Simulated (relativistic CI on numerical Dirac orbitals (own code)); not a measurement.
Level scheme of Mc⁸⁸⁺

These numbers are calculated, not measured: Dirac-Coulomb-Breit CI, KLI orbitals optimised for each configuration, a model potential for QED, unscaled Slater integrals (own radial code, finite nucleus).

Configuration list (outside the closed core [Ne]): 3s2 3p6 3d9, 3s2 3p5 3d10, 3s 3p6 3d10, 3s2 3p6 3d8 4s, 3s2 3p6 3d8 4p, 3s2 3p6 3d8 4d, 3s2 3p4 3d10 4s, 3s2 3p5 3d9 4s, 3s2 3p6 3d7 4s2, 3s2 3p6 3d8 4f, 3s2 3p4 3d10 4p, 3s2 3p6 3d7 4s 4p, 3s2 3p5 3d9 4p, 3s2 3p4 3d10 4d, 3s2 3p6 3d7 4s 4d, 3s2 3p6 3d8 5s. Levels of other configurations are missing.

The lowest level is 3s2 3p6 3d9 2D_5/2, with 100 % of that term; Hund's rules for 3s2 3p6 3d9 give 2D with J = 5/2, in agreement.

```
No.   Configuration  Term    J   E (Ry)    %  Lifetime (s)         jj configuration (%)
  1     3s2 3p6 3d9    2D  5/2    0.000  100                              3d5/2^5 (100)
  2     3s2 3p6 3d9    2D  3/2   39.623  100      7.80e-10        3d3/2^3 3d5/2^6 (100)
  3    3s2 3p5 3d10   2P°  3/2   91.315  100      8.31e-14                3p3/2^3 (100)
  4  3s2 3p6 3d8 4s    4F  9/2  306.115   82      4.93e-11             3d5/2^4 4s (100)
  5  3s2 3p6 3d8 4s    2F  7/2  306.599   61      4.48e-12             3d5/2^4 4s (100)
  6  3s2 3p6 3d8 4s    2D  5/2  307.506   48      1.39e-11             3d5/2^4 4s (100)
  7  3s2 3p6 3d8 4s    2D  3/2  307.767   49      4.99e-12             3d5/2^4 4s (100)
  8  3s2 3p6 3d8 4s    2S  1/2  310.486   57      7.54e-12             3d5/2^4 4s (100)
  9  3s2 3p6 3d8 4p   4D°  7/2  321.361   44      6.88e-12          3d5/2^4 4p1/2 (100)
 10  3s2 3p6 3d8 4p   2G°  9/2  321.522   41      8.97e-12          3d5/2^4 4p1/2 (100)
 11  3s2 3p6 3d8 4p   2P°  3/2  322.681   30      8.77e-12          3d5/2^4 4p1/2 (100)
 12  3s2 3p6 3d8 4p   2F°  5/2  322.770   39      8.83e-12          3d5/2^4 4p1/2 (100)
 13  3s2 3p6 3d8 4p   2P°  1/2  325.603   66      4.67e-13           3d5/2^4 4p1/2 (99)
 14    3s2 3p5 3d10   2P°  1/2  327.769   99      3.04e-15           3p1/2 3p3/2^4 (99)
 15  3s2 3p6 3d8 4s    4F  7/2  345.797   77      1.01e-11     3d3/2^3 3d5/2^5 4s (100)
 16  3s2 3p6 3d8 4s    4F  5/2  345.960   63      7.88e-12     3d3/2^3 3d5/2^5 4s (100)
 17  3s2 3p6 3d8 4s    4P  5/2  347.110   49      8.04e-12     3d3/2^3 3d5/2^5 4s (100)
 18  3s2 3p6 3d8 4s    4P  3/2  347.259   28      8.17e-12     3d3/2^3 3d5/2^5 4s (100)
 19  3s2 3p6 3d8 4s    2G  9/2  347.494   82      8.38e-12     3d3/2^3 3d5/2^5 4s (100)
 20  3s2 3p6 3d8 4s    2G  7/2  347.664   81      6.56e-12     3d3/2^3 3d5/2^5 4s (100)
 21  3s2 3p6 3d8 4s    4P  3/2  347.951   64      7.46e-12     3d3/2^3 3d5/2^5 4s (100)
 22  3s2 3p6 3d8 4s    2P  1/2  348.264   67      3.88e-12     3d3/2^3 3d5/2^5 4s (100)
 23  3s2 3p6 3d8 4p   4G°  7/2  360.960   54      1.19e-13  3d3/2^3 3d5/2^5 4p1/2 (100)
 24  3s2 3p6 3d8 4p   4F°  5/2  361.131   38      2.31e-14  3d3/2^3 3d5/2^5 4p1/2 (100)
 25  3s2 3p6 3d8 4p   2D°  3/2  362.266   26      5.52e-14  3d3/2^3 3d5/2^5 4p1/2 (100)
 26  3s2 3p6 3d8 4p   2D°  5/2  362.474   29      1.64e-14  3d3/2^3 3d5/2^5 4p1/2 (100)
 27  3s2 3p6 3d8 4p   2H°  9/2  362.589   60      9.09e-12  3d3/2^3 3d5/2^5 4p1/2 (100)
 28  3s2 3p6 3d8 4p   4P°  1/2  362.937   51      9.01e-12  3d3/2^3 3d5/2^5 4p1/2 (100)
 29  3s2 3p6 3d8 4p   2F°  7/2  363.036   53      1.02e-14  3d3/2^3 3d5/2^5 4p1/2 (100)
 30     3s 3p6 3d10    2S  1/2  363.317  100      2.59e-15                     3s (100)
```

Energies count from the lowest computed level; ° marks odd parity; lifetimes are radiative, by E1, M1, E2, M2 decay to levels of this space only. Filled j subshells are mostly left out of the jj labels.

The mean weight of the leading LS term, summed over parents, in these 30 levels is 61 %, and that of the leading jj configuration (from the same eigenvectors) 100 %, so jj coupling describes them better and the LS labels are nominal.

At this charge energies of transitions that change n are usually good to better than 1 %, and those within a shell (Δn = 0) to a few per cent.

LS names give the leading component of a level, which can be under half, so a name can repeat, a term be missing and a line seem to break the LS rules.

Cost: the calculation behind this took 0.89 s of wall time on one thread (processor not recorded).
